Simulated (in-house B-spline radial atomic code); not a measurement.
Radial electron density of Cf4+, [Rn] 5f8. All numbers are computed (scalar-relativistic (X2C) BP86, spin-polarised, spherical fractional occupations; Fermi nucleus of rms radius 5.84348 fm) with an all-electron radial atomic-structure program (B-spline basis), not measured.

One-electron X2C: radii and densities carry no picture-change correction, so inner-shell <1/r> comes out high (for 1s by about 2 % at Z = 33, 5 % at 54, 10 % at 75, 30 % at 118) and <r> low.

Columns: r (bohr), 4πr²n(r) (electrons per bohr), bar.

```
0.000204    9.505 ##
0.000254    12.36 ###
0.000315    15.84 ####
0.000391    20.18 #####
0.000486    25.56 ######
0.000604    32.16 #######
 0.00075    40.14 #########
0.000931    49.69 ###########
 0.00116    61.17 ##############
 0.00144     74.2 #################
 0.00179    88.89 ####################
 0.00222    104.6 #######################
 0.00275    120.5 ###########################
 0.00342    135.7 ##############################
 0.00425    148.2 #################################
 0.00528    156.1 ###################################
 0.00656    157.5 ###################################
 0.00815    152.1 ##################################
  0.0101    141.5 ################################
  0.0126      130 #############################
  0.0156    125.4 ############################
  0.0194    133.9 ##############################
  0.0241    156.3 ###################################
  0.0299      183 #########################################
  0.0372    196.8 ############################################
  0.0462    186.1 ##########################################
  0.0574    162.2 ####################################
  0.0713    154.8 ###################################
  0.0885    175.3 #######################################
    0.11    191.1 ###########################################
   0.137    165.4 #####################################
    0.17    126.6 ############################
   0.211    125.6 ############################
   0.262    141.6 ################################
   0.325    118.7 ###########################
   0.404    72.09 ################
   0.502    50.43 ###########
   0.623    47.64 ###########
   0.774    38.51 #########
   0.962    25.81 ######
    1.19    17.55 ####
    1.48    11.33 ###
    1.84    5.677 #
    2.29      1.9 
    2.84   0.3959 
    3.53  0.04504 
    4.39 0.002595 
    5.45 6.735e-05
```

On this grid the curve has 4 maxima, near 0.00656, 0.0372, 0.11, 0.262 bohr.

The 5f down radial function P(r) = rR(r), positive near the nucleus:

```
r (bohr)         P
  0.0156  0.001048
  0.0241  0.004588
  0.0372   0.01839
  0.0574   0.06452
  0.0885    0.1856
   0.137    0.4011
   0.211    0.5444
   0.325     0.259
   0.502   -0.4893
   0.774    -1.014
    1.19   -0.8697
    1.84   -0.4339
    2.84   -0.1187
    4.39  -0.01293
```

Run time: the run behind this took 0.27 s (wall time) on one thread (processor not recorded).
